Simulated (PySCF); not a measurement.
**Finite-field polarisability of N²⁺ (nitrogen, charge +2)**

[He] 2s2 2p1, 2P determinant. All numbers are calculated (PySCF 2.14, no relativity, point nucleus, in aug-cc-pwCVDZ (5s4p2d, 27 functions)). Frozen: 1s2. Energy changes in a uniform field (μhartree):

```csv
axis,F (au),HF,MP2,CCSD,CCSD(T)
x,0.0084,-100.015,-91.744,-87.892,-87.941
x,0.0168,-400.035,-367.034,-351.594,-351.789
y,0.0089,-99.232,-93.535,-89.152,-89.161
y,0.0178,-396.891,-374.128,-356.608,-356.641
```

By symmetry the remaining axis equals x.

Problem. Derive α along x at CCSD(T) from the two fields.

Solution. With ΔE = −αF²/2 − γF⁴/24, α = −(16 ΔE(F) − ΔE(2F))/(6F²) = 2.493 bohr³.

Problem. And the mean polarisability at each level?

Solution. The components xx, yy, zz at CCSD(T) are 2.493, 2.251, 2.493, the third axis being equal by symmetry to one of the two computed. Means: HF 2.725, MP2 2.521, CCSD 2.411, CCSD(T) 2.412 bohr³.

A double-zeta set is small for polarisabilities.
